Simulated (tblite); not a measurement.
Method: GFN2-xTB as coded in tblite; computed harmonic values from a numerical Hessian at the method's own geometry, unscaled. Against measured fundamentals such values can be off by several per cent, at times by over 20. Modes of hydrogen on silicon can be 10 to 20 % off. One conformer each. Open shells enter through the occupations alone, without spin polarisation, and single modes of such species can be off by tens of per cent. Thermal functions are those of the rigid rotor and harmonic oscillator, without mixing of conformers.

Question: Order these by their zero-point energy, highest first (kcal/mol).
A. `C([C@@H]1[CH][C@H](C1)F)(=C=O)F` [radical]
B. `CCc1[c]c([SiH3])oc1` [radical]
C. `C=C[C@H](C)[C]1C=C1` [radical]
D. `[CH2][C@@H](C#N)/C=C/Cl` [radical]
E. `O[C]1C=C(F)C=C[C@H]1F` [radical]
F. `C=[C]C(=C)C1CC1` [radical]

Answer: F (81.9), C (81.2), B (78.7), E (59.1), A (57.9), D (50.7).

| SMILES | atoms | mass (u) | symmetry number | modes under 300 cm⁻¹ | ZPE (kcal/mol) | S translation (cal/(mol K)) | S rotation | S vibration | S spin | S | Cp |
| --- | --- | --- | --- | --- | --- | --- | --- | --- | --- | --- | --- |
| C=[C]C(=C)C1CC1 | 16 | 93.07 | 1 | 5 | 81.9 | 42.1 | 29.1 | 34.4 | 1.4 | 106.9 | 47.0 |
| C=C[C@H](C)[C]1C=C1 | 16 | 93.07 | 1 | 6 | 81.2 | 42.1 | 29.0 | 38.5 | 1.4 | 111.0 | 47.4 |
| CCc1[c]c([SiH3])oc1 | 17 | 125.04 | 1 | 6 | 78.7 | 43.0 | 30.6 | 48.2 | 1.4 | 123.1 | 53.0 |
| O[C]1C=C(F)C=C[C@H]1F | 14 | 131.03 | 1 | 4 | 59.1 | 43.1 | 30.5 | 34.7 | 1.4 | 109.6 | 46.9 |
| O=C=C(F)[C@@H]1[CH][C@@H](F)C1 | 14 | 131.03 | 1 | 6 | 57.9 | 43.1 | 30.6 | 42.9 | 1.4 | 118.0 | 47.1 |
| [CH2][C@@H](C#N)/C=C/Cl | 12 | 114.01 | 1 | 6 | 50.7 | 42.7 | 30.2 | 36.9 | 1.4 | 111.2 | 40.4 |

Entropies and Cp are for 500 K and 1 bar.

Timing: 6 timed runs behind this (GFN2-xTB harmonic vibrations; inputs of 12 to 17 atoms) took 0.25 to 0.44 s of wall time each (median 0.41 s), on one thread of various AMD EPYC and Arm Neoverse processors. The hosts were shared with other jobs, which can slow a run.
